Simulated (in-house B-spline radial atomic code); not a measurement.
Atomic self-consistent-field run: the hassium ion Hs⁸⁺. Level of theory: Dirac-Hartree-Fock, average of configuration, Fermi nucleus of rms radius 5.96664 fm; calculated with an all-electron radial atomic-structure program (B-spline basis).

Command:
```bash
python run_scf.py task.json out
```
Settings (nuclear radius in fm, mass in u):
```
Z                108
configuration    [Rn] 5f14
hamiltonian      dirac
method           hf
spin_polarised   False
nucleus          fermi
rms_radius       5.96664
atomic_mass      269.13365
speed_of_light   137.035999084
```

Output (hartree, bohr):
```
 radial grid: 67 intervals, B-splines of order 8, outer radius 22.069 bohr

 iter        energy (Eh)    residual
    1      -42782.687524    3.49e+00
    2      -42812.554665    8.43e-01
    3      -42823.529178    2.34e-01
    4      -42824.162953    7.78e-02
    5      -42824.223657    2.08e-02
    6      -42824.229794    7.17e-03
    7      -42824.230784    3.79e-04
    8      -42824.230790    1.51e-04
    9      -42824.230790    3.08e-06
   10      -42824.230790    3.50e-07

 total energy                    -42824.23079
 kinetic                           58738.7809
 electron-nucleus                -116019.1923
 electron-electron                 14456.1806

 first-order corrections (not in the total)
   Gaunt                            76.8126
   retardation                      -7.8634
   frequency dependence             -2.1649
   self-energy                      71.5242
   Uehling                         -23.7338
   Wichmann-Kroll                    1.4661
   recoil                            0.0442

 orbital      occ     eigenvalue          <r>       <r^2>       <1/r>       r_max    small
 1s1/2      2.000     -6416.0319    0.0105182 0.000160045     169.803    0.005813  1.88e-01
 2s1/2      2.000     -1291.9982    0.0431784  0.00228786     44.8627     0.03713  4.58e-02
 2p1/2      2.000     -1253.6980    0.0339243  0.00150223     45.1514     0.02487  4.63e-02
 2p3/2      4.000      -928.8919     0.046567  0.00264977     27.5088     0.03613  3.59e-02
 3s1/2      2.000      -349.0655     0.113814   0.0150131     15.8722      0.1063  1.61e-02
 3p1/2      2.000      -331.1272     0.105718   0.0132161     15.8457     0.09719  1.61e-02
 3p3/2      4.000      -252.6699     0.128178   0.0191659     11.1673       0.119  1.30e-02
 3d3/2      4.000      -225.2230     0.109629   0.0141251     11.0463     0.09038  1.29e-02
 3d5/2      6.000      -211.2875     0.115869   0.0156516     10.2931     0.09585  1.22e-02
 4s1/2      2.000      -102.2053     0.244615   0.0677574     6.75972      0.2356  6.16e-03
 4p1/2      2.000       -93.5995     0.240681   0.0661662     6.66671      0.2303  6.07e-03
 4p3/2      4.000       -71.3670      0.28129   0.0899947     5.10907        0.27  4.96e-03
 4d3/2      4.000       -58.0149     0.273489   0.0861925     4.93132      0.2564  4.72e-03
 4d5/2      6.000       -54.2680     0.284723   0.0931881     4.66338       0.267  4.46e-03
 5s1/2      2.000       -29.0097       0.4914    0.270143     3.07213      0.4735  2.21e-03
 5p1/2      2.000       -25.2041     0.502217    0.283469     2.96319      0.4799  2.10e-03
 5p3/2      4.000       -19.1073     0.583128    0.381645     2.37519      0.5552  1.67e-03
 4f5/2      6.000       -36.7382     0.264803   0.0810033     4.43372      0.2198  4.09e-03
 4f7/2      8.000       -35.6665     0.270057   0.0840946     4.33399      0.2244  3.99e-03
 5d3/2      4.000       -13.4971     0.624699    0.442419     2.16107      0.5788  1.43e-03
 5d5/2      6.000       -12.5935     0.650471    0.479309     2.05274      0.6015  1.33e-03
 6s1/2      2.000        -8.2356      1.02041     1.15895     1.35751      0.9584  6.35e-04
 6p1/2      2.000        -6.8052      1.08443      1.3123     1.26596       1.009  5.68e-04
 6p3/2      4.000        -5.4718      1.27734     1.81414     1.02318       1.188  4.12e-04
 5f5/2      6.000        -5.9894     0.776051     0.69971     1.66732      0.6622  9.25e-04
 5f7/2      8.000        -5.8158     0.794156    0.732764     1.62473      0.6757  8.87e-04

 Slater integrals (Eh)
   F0(6p1/2,6p1/2)               0.827781
   F0(6p1/2,6p3/2)               0.754536
   G2(6p1/2,6p3/2)               0.366580
   F0(6p1/2,5f5/2)               0.934566
   G2(6p1/2,5f5/2)               0.257564
   F0(6p1/2,5f7/2)               0.928568
   G4(6p1/2,5f7/2)               0.204212
   F0(6p3/2,6p3/2)               0.703079
   F2(6p3/2,6p3/2)               0.388586
   F0(6p3/2,5f5/2)               0.823881
   F2(6p3/2,5f5/2)               0.329086
   G2(6p3/2,5f5/2)               0.149980
   G4(6p3/2,5f5/2)               0.121892
   F0(6p3/2,5f7/2)               0.819899
   F2(6p3/2,5f7/2)               0.334028
   G2(6p3/2,5f7/2)               0.159247
   G4(6p3/2,5f7/2)               0.128133
   F0(5f5/2,5f5/2)               1.162050
   F2(5f5/2,5f5/2)               0.594584
   F4(5f5/2,5f5/2)               0.396248
   F0(5f5/2,5f7/2)               1.148619
   F2(5f5/2,5f7/2)               0.587720
   F4(5f5/2,5f7/2)               0.391507
   G2(5f5/2,5f7/2)               0.586183
   (list cut)
```


For the Dirac Hamiltonian the kinetic term is c α·p + (β - 1)c².

Timing: a run of the calculation behind this needed 1.8 s (wall time) on one thread (processor not recorded).
